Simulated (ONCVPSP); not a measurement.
## Ag (Z = 47): excitation energies, all-electron against ONCV

ONCVPSP 4.0.1 input, shortened (lines: element, Z, core and valence counts, functional; n l f; lmax; l rc ep ncon nbas qcut; lloc lpopt rc5 dvloc0; l nproj debl; icmod fcfact rcfact), PBE, scalar-relativistic:

```
  Ag 47.00    8    2        4      upf
    1    0    2.00
    2    0    2.00
    2    1    6.00
    3    0    2.00
    3    1    6.00
    3    2   10.00
    4    0    2.00
    4    1    6.00
    4    2   10.00
    5    1    1.00
    3
    0    3.00    0.02    3    6    1.90
    1    3.65    0.00    4    8    1.80
    2    1.80    0.00    4    9    8.50
    3    3.20    0.32    5    9    3.40
    4    5    1.55    1.00
    0    3    1.40
    1    2    1.00
    2    1    1.00
    3    2    1.00
    0    0.00    0.00
```

In the s channel the program set the typed energies aside and used 0.050, 1.450, 2.850 Ha.

Energies are relative to the spin-unpolarised reference configuration 4d10 5p1; without spin polarisation the order of configurations can differ from experiment. Not all tests gave a result: 1 of 4 tests not solved or not reliable.

| valence configuration | charge | ΔE all-electron (eV) | error AE − PS (meV) |
| --- | --- | --- | --- |
| 4d10 5s1 5p0 | 0 | -3.866 | -7.8 |
| 4d10 5p0 | +1 | 3.891 | -0.7 |
| 4d9 5p0 | +2 | 26.005 | -26 |

Levels in the configuration 4d10 5p0:

| level | all-electron (eV) | pseudo (eV) |
| --- | --- | --- |
| 4d | -15.639 | -15.634 |

Note: no bound ghost flagged but for a GHOST(-) flag that falls on a real empty level of the atom; GHOST(+) flagged for p at 42.7 eV, s at 78.7 eV, s at 363.4 eV.

Time and hardware: the ONCVPSP run behind this took 5.9 s on one thread (processor not recorded).
